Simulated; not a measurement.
Task: The californium ion Cf+, 97 electrons, occupied as [Rn] 5f9 7s1.5 7p0.5 (fractional occupations, a model configuration). Calculated with a radial shooting solver on a logarithmic mesh with Libxc functionals: scalar-relativistic Kohn-Sham, LDA (Slater exchange, Perdew-Wang correlation), spin-polarised, spherical densities, finite nucleus; open shells are filled with parallel spins first (spin-orbit coupling, left out, can overturn this in heavy ions); Fermi nuclear charge, rms radius 5.84 fm (estimated from 0.836 A^(1/3) + 0.57 fm). Some entries of the table are withheld. Estimate them.

orbital,occ.,eigenvalue (eV),r(max) (bohr),<r^2> (bohr^2)
1s up,1,-135401.9,0.007219,0.0002182
1s down,1,-135401.9,0.007219,0.0002182
2s up,1,-25963.98,0.04373,0.003231
2s down,1,-25963.94,0.04373,0.003231
2p up,3,-21077.28,0.03807,0.002993
2p down,3,-21077.23,0.03807,0.002993
3s up,1,-6696.686,0.1243,0.02072
3s down,1,-6696.031,0.1243,0.02072
3p up,3,-5359.797,0.1287,0.02280
3p down,3,-5359.112,0.1287,0.02280
3d up,5,-4307.029,0.1055,0.01909
3d down,5,-4306.470,0.1055,0.01909
4s up,1,-1776.571,0.2758,0.09432
4s down,1,-1776.084,0.2759,0.09432
4p up,3,-1340.791,0.2979,0.1121
4p down,3,-1340.337,0.2980,0.1120
4d up,5,-940.3760,0.3004,0.1213
4d down,5,-939.8757,0.3004,0.1213
4f up,7,-530.0603,0.2574,0.1159
4f down,7,-529.3684,0.2575,0.1158
5s up,1,-416.5889,0.5634,0.3882
5s down,1,-414.5168,0.5629,0.3870
5p up,3,-277.3967,0.6296,0.4992
5p down,3,-274.8455,0.6287,0.4975
5d up,5,-141.6656,0.7039,0.6767
5d down,5,-138.7529,0.7025,0.6752
6s up,1,-70.0882,1.179,1.845
6s down,1,-67.5194,1.182,1.871
6p up,3,-36.8177,1.422,2.906
6p down,3,-34.9155,1.433,2.977
5f up,7,-18.4162,0.8659,1.549
5f down,2,-15.6183,0.8656,1.627
7s up,1,-11.8852,2.930,12.29
7s down,0.5,-11.0464,2.961,12.71
7p up,0.5,-6.7105,(1),22.27
7p down,0,-6.0741,(2),23.97

Result: 
(1) 7p up r(max) (bohr): 3.956
(2) 7p down r(max) (bohr): 4.061

Time and hardware: the run behind this took 0.39 s on one thread (processor not recorded).
